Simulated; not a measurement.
A single point on `CO[SiH](F)SC`.

```yaml
crystal:
  periodic: [false, false, false]
  atoms:
    - {symbol: C, position_ang: [1.990406, -0.600301, 1.475329]}
    - {symbol: O, position_ang: [0.835165, 0.189337, 1.678395]}
    - {symbol: Si, position_ang: [-0.471722, 0.279383, 0.730868]}
    - {symbol: F, position_ang: [-1.256193, -1.113619, 0.675415]}
    - {symbol: S, position_ang: [0.120066, 0.766732, -1.238330]}
    - {symbol: C, position_ang: [-1.452789, 0.452037, -2.097111]}
    - {symbol: H, position_ang: [2.790125, -0.192377, 2.094305]}
    - {symbol: H, position_ang: [1.803101, -1.635020, 1.774158]}
    - {symbol: H, position_ang: [2.309178, -0.585627, 0.429063]}
    - {symbol: H, position_ang: [-1.396126, 1.248773, 1.345502]}
    - {symbol: H, position_ang: [-1.281459, 0.678589, -3.148548]}
    - {symbol: H, position_ang: [-1.747108, -0.590848, -1.996354]}
    - {symbol: H, position_ang: [-2.242634, 1.102950, -1.722673]}
basis:
  gaussian: {orbitals: def2-QZVPP}
correlation: {method: mp2}
```

```sh
$ dft run in.yaml --threads 2 --pin off --events-out ev --progress --plain --max-ram 32768MiB --backend cuda --devices 0, --max-vram 18GiB
```

It prints (some lines left out):

```
Functional definition: HF
3450 factors; integrals over basis functions are off by at most 8.9e-4 eV
mean field evaluation 1: about -25598.5281 eV, gradient 4.4e1 eV
mean field evaluation 2: about -25598.7251 eV, gradient 4.4e1 eV
mean field evaluation 4: about -25602.7479 eV, gradient 4.4e0 eV
mean field evaluation 8: about -25602.8148 eV, gradient 3.2e-1 eV
mean field -25602.81523043 eV, -940.8861055070 hartree, gradient 3.0e-6 eV, S^2 0.000000; 0 other end points of the search recorded, 0 dependent functions left out
14 core orbitals not correlated: weight in the atoms' cores, before any rotation towards them, 1.000 or more for the frozen orbitals, at most 0.000 for the correlated occupied ones
reference -25602.81523043 eV, -940.8861055070 hartree; 19, 19 occupied and 545, 545 virtual orbitals, 3450 factors
second order -33.21150193 eV of doubles, -0.00000000 eV of singles
Total energy: -25636.02673236 eV, -942.1066056912 hartree
```

It took 9.5 s on 2 threads of an AMD EPYC 7R13 on a shared host and a share of an NVIDIA H100 80 GB, with 1.1 GiB of host memory at the peak.
